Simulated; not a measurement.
Reactions of C$_{2}$H$_{8}$AlB (`B[CH2][AlH][CH3]`).

Program: an electronic-structure code. Geometries: PBE0-D4/def2-TZVP. ΔE: electronic, gas phase. CBS: MP2 limit from def2 TZ/QZ plus the TZ coupled-cluster correction, frozen cores. This one scheme is used for every species. def2 core potentials past Kr. For I, Sn, Te outer-core shells are correlated without core-valence functions, which leaves a few kJ/mol of doubt a bond. Each species was taken in one conformer, which may not be the lowest.

```csv
reaction,CCSD(T)/CBS(def2) (kJ/mol)
`B[CH2][AlH][CH3]` + `NBO` → `[CH3][AlH][O]BN` + `BC`,-106
`B[CH2][AlH][CH3]` + `O[SiH](O)F` → `BO[SiH](O)F` + `[CH3][AlH][CH3]`,-85
`B[CH2][AlH][CH3]` + H₂Te → `B[TeH]` + `[CH3][AlH][CH3]`,-37
`B[CH2][AlH][CH3]` + HI → `[CH3][AlH][I]` + `BC`,-127
`B[CH2][AlH][CH3]` + `Cl[CH2][SnH3]` → `[CH3][AlH][SnH3]` + `BCCCl`,?
```

Fill in the missing values. (Best estimate.)

The program gave: `B[CH2][AlH][CH3]` + `Cl[CH2][SnH3]` → `[CH3][AlH][SnH3]` + `BCCCl`: +6.2 kJ/mol.

Largest T1 diagnostic: 0.015, for `B[TeH]`.

Wall-clock times of runs on species here: PBE0-D4/def2-TZVP vibrational analysis (13 runs), 1.5 s to 2.6 min each. They ran on 2 threads of various AMD EPYC and Arm Neoverse processors (where recorded). Some shared hosts; development build.
